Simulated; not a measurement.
Geometry optimisation, DFT PBE, scalar-relativistic, plane waves, PAW.

Input file:

```yaml
crystal:
  lattice:
    - [7.398, 0.0, 0.0]
    - [-3.699, 6.406856, 0.0]
    - [0.0, 0.0, 14.0]
  atoms:
    - { symbol: C, position: [0.0, 0.0, 0.0714286] }
    - { symbol: C, position: [0.2222222, 0.1111111, 0.0714286] }
    - { symbol: C, position: [0.0, 0.3333333, 0.0714286] }
    - { symbol: C, position: [0.2222222, 0.4444444, 0.0714286] }
    - { symbol: C, position: [0.0, 0.6666667, 0.0714286] }
    - { symbol: C, position: [0.2222222, 0.7777778, 0.0714286] }
    - { symbol: C, position: [0.3333333, 0.0, 0.0714286] }
    - { symbol: C, position: [0.5555556, 0.1111111, 0.0714286] }
    - { symbol: C, position: [0.3333333, 0.3333333, 0.0714286] }
    - { symbol: C, position: [0.5555556, 0.4444444, 0.0714286] }
    - { symbol: C, position: [0.3333333, 0.6666667, 0.0714286] }
    - { symbol: C, position: [0.5555556, 0.7777778, 0.0714286] }
    - { symbol: C, position: [0.6666667, 0.0, 0.0714286] }
    - { symbol: C, position: [0.8888889, 0.1111111, 0.0714286] }
    - { symbol: C, position: [0.6666667, 0.3333333, 0.0714286] }
    - { symbol: C, position: [0.8888889, 0.4444444, 0.0714286] }
    - { symbol: C, position: [0.6666667, 0.6666667, 0.0714286] }
    - { symbol: C, position: [0.8888889, 0.7777778, 0.0714286] }
    - { symbol: Zr, position: [0.1573324, 0.2215892, 0.3171429] }
    - { symbol: Cl, position: [-0.1855866, 0.0465726, 0.2617221] }
    - { symbol: Cl, position: [0.3321643, 0.0538011, 0.2617221] }
    - { symbol: Cl, position: [0.3250558, 0.5642084, 0.2617221] }
    - { symbol: Cl, position: [0.1573324, 0.2215892, 0.4835714] }
basis:
  ecutwfc: 420.0
kpoints:
  mp_grid: { grid: [2, 2, 1] }
hamiltonian:
  xc: pbe
  pseudopotentials: { kind: paw, paw: { folder: soft_1 } }
scf:
  occupations: { method: fermi_dirac, width: 0.05 }
  lower_state_search: "off"
relax:
  f_tol: 0.03
  max_steps: 60
  adjacent_minimum: "off"
```

Launched with:

```bash
$ dft run input.yaml --threads 2 --pin off --max-ram 5120MiB --backend cpu --events-out ev --progress --plain --runs-dir out
```

Task: Where does it end, and by what steps?

Result: The run converged. The force dipped under the threshold on the way, but the program's further checks kept it going. Limits of this set-up: coarse k mesh, slab without dipole correction, no dispersion correction for a molecule that may bind weakly. After 19 steps the energy has fallen by 1.537 eV; Cl21 moved furthest, 1.62 Å.

```tsv
step	energy less start (eV)	largest force component (eV/Å)	accepted
0	0.0000	1.509	yes
1	-0.7869	0.571	yes
2	-1.1507	0.243	yes
3	-1.3230	0.217	yes
4	-1.4080	0.183	yes
5	-1.4506	0.332	yes
6	-1.4826	0.076	yes
7	-1.4893	0.311	yes
8	-1.4967	0.029	yes
9	-1.4967	0.030	yes
10	-1.5024	0.045	yes
11	-1.5123	0.105	yes
12	-1.5200	0.203	yes
13	-1.5241	0.204	yes
14	-1.5285	0.227	yes
15	-1.5348	0.021	yes
16	-1.5348	0.020	yes
17	-1.5358	0.017	yes
18	-1.5356	0.137	no
19	-1.5371	0.024	yes
```

```xyz
23
Lattice="7.3980 0.0000 0.0000 -3.6990 6.4069 0.0000 0.0000 0.0000 14.0000" Properties=species:S:1:pos:R:3
C -0.016 -0.005 0.656
C 1.216 0.707 0.657
C -1.250 2.131 0.656
C -0.017 2.844 0.656
C -2.483 4.267 0.657
C -1.250 4.979 0.657
C 2.449 -0.004 0.657
C 3.682 0.708 0.657
C 1.217 2.132 0.657
C 2.449 2.844 0.657
C -0.016 4.267 0.657
C 1.216 4.978 0.657
C 4.915 -0.004 0.657
C 6.147 0.708 0.656
C 3.683 2.131 0.657
C 4.915 2.843 0.657
C 2.449 4.267 0.657
C 3.682 4.979 0.657
Zr 0.405 1.435 5.675
Cl -0.799 -0.401 4.887
Cl 2.607 1.313 4.919
Cl -0.580 3.399 4.896
Cl 0.388 1.429 8.005
```

Whether the end is a true minimum wasn't checked by a vibrational analysis.

Time of the run: 110 s on 2 threads of Arm Neoverse V1, with other jobs on the host, peak memory 1 GiB.
